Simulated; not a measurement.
The einsteinium ion Es2+, configuration [Rn] 5f8 6d2 7p1 (not the ground configuration). Method: Dirac Kohn-Sham, PBE, spin-unpolarised, spherical densities, point nucleus; open shells fill j = l - 1/2 first; computed with a radial shooting solver on a logarithmic mesh with Libxc functionals.

Normalised radial functions P(r) = r R(r) (large component), r in bohr:

| r | 5f7/2 | 6d3/2 | 7p3/2 |
|---|---|---|---|
| 0.002151 | 0.0000 | 0.0002 | 0.0025 |
| 0.002962 | 0.0000 | 0.0004 | 0.0044 |
| 0.004079 | 0.0000 | 0.0008 | 0.0075 |
| 0.005618 | 0.0000 | 0.0016 | 0.0125 |
| 0.007737 | 0.0001 | 0.0035 | 0.0204 |
| 0.01074 | 0.0003 | 0.0073 | 0.0320 |
| 0.01479 | 0.0008 | 0.0150 | 0.0464 |
| 0.02037 | 0.0025 | 0.0297 | 0.0611 |
| 0.02805 | 0.0074 | 0.0556 | 0.0683 |
| 0.03863 | 0.0208 | 0.0952 | 0.0557 |
| 0.0532 | 0.0535 | 0.1423 | 0.0125 |
| 0.07326 | 0.1244 | 0.1705 | -0.0526 |
| 0.1017 | 0.2557 | 0.1293 | -0.0930 |
| 0.14 | 0.4287 | -0.0124 | -0.0440 |
| 0.1929 | 0.5559 | -0.1885 | 0.0773 |
| 0.2656 | 0.4720 | -0.2164 | 0.1244 |
| 0.3658 | 0.0660 | 0.0162 | -0.0142 |
| 0.5037 | -0.5356 | 0.3115 | -0.1784 |
| 0.6992 | -0.9913 | 0.2895 | -0.0879 |
| 0.9629 | -1.0251 | -0.1213 | 0.1917 |
| 1.326 | -0.7481 | -0.5798 | 0.2968 |
| 1.826 | -0.4061 | -0.7605 | 0.0483 |
| 2.515 | -0.1619 | -0.6238 | -0.3611 |
| 3.463 | -0.0445 | -0.3480 | -0.5907 |
| 4.808 | -0.0069 | -0.1191 | -0.4729 |
| 6.621 | -0.0005 | -0.0227 | -0.2045 |
| 9.118 | 0.0000 | -0.0018 | -0.0415 |
| 12.56 | 0.0000 | 0.0000 | -0.0033 |

5f7/2: eigenvalue -33.520 eV, 1 radial node at r = 0.380 bohr, <r> = 1.05 bohr, 90 % of the charge inside 1.64 bohr. 6d3/2: eigenvalue -19.777 eV, 3 radial nodes at r = 0.137, 0.360, 0.890 bohr, <r> = 2.20 bohr, 90 % of the charge inside 3.30 bohr. 7p3/2 (empty): eigenvalue -12.134 eV, 5 radial nodes at r = 0.0568, 0.158, 0.358, 0.777, 1.90 bohr, <r> = 4.00 bohr, 90 % of the charge inside 5.70 bohr.

Time and hardware: the run behind this needed 0.18 s (wall time) on one thread (processor not recorded).
